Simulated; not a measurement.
Reactions of CH$_{6}$FGeNO (`[OH][GeH2][NH]CF`).

Program: an electronic-structure code. Geometries: PBE0-D4/def2-TZVP. ΔE: electronic, gas phase. CCSD(T)/CBS is the MP2 limit (def2-TZVPP, def2-QZVPP) plus CCSD(T) − MP2 in def2-TZVPP, frozen cores. For Ge outer-core shells are correlated without core-valence functions, which leaves a few kJ/mol of doubt a bond. Scalar relativity is left out up to krypton. One conformer a species, not always the lowest.

Task: Order these by ΔE at CCSD(T)/CBS, lowest first. (An estimate is asked.)
A. `[OH][GeH2][NH]CF` + `OCCCF` → `FCCCOCF` + `[NH2][GeH2][OH]`
B. `[OH][GeH2][NH]CF` + `C[SiH](O)O[SiH3]` → `C[SiH](O)[O][GeH2][OH]` + `FCN[SiH3]`
C. `[OH][GeH2][NH]CF` + `[OH][GeH3]` → `[OH][GeH2][GeH2][OH]` + `NCF`
D. `[OH][GeH2][NH]CF` + `CS[SiH2][SiH3]` → `C[S][GeH2][OH]` + `FCN[SiH2][SiH3]`
E. `[OH][GeH2][NH]CF` + `O[SiH3]` → `[OH][GeH2][O][SiH3]` + `NCF`
F. `[OH][GeH2][NH]CF` + `O[SiH2]OCF` → `O[SiH2][O][GeH2][OH]` + `FCNCF`

Result: F (-54.1 kJ/mol), E (-36.6 kJ/mol), D (-8.2 kJ/mol), C (+2.5 kJ/mol), A (+11.9 kJ/mol), B (+23.6 kJ/mol).

Largest T1 diagnostic: 0.012, for `FCN[SiH2][SiH3]`.

Wall times of runs on species here: CCSD(T)/def2-TZVPP single point (18 runs), 2.5 s to 5.8 min each. They ran on 2 to 4 threads of various AMD EPYC, Arm Neoverse and Intel Xeon processors (where recorded), plus one NVIDIA H100 GPU for 4 of the runs. Some shared hosts and GPUs; development build.
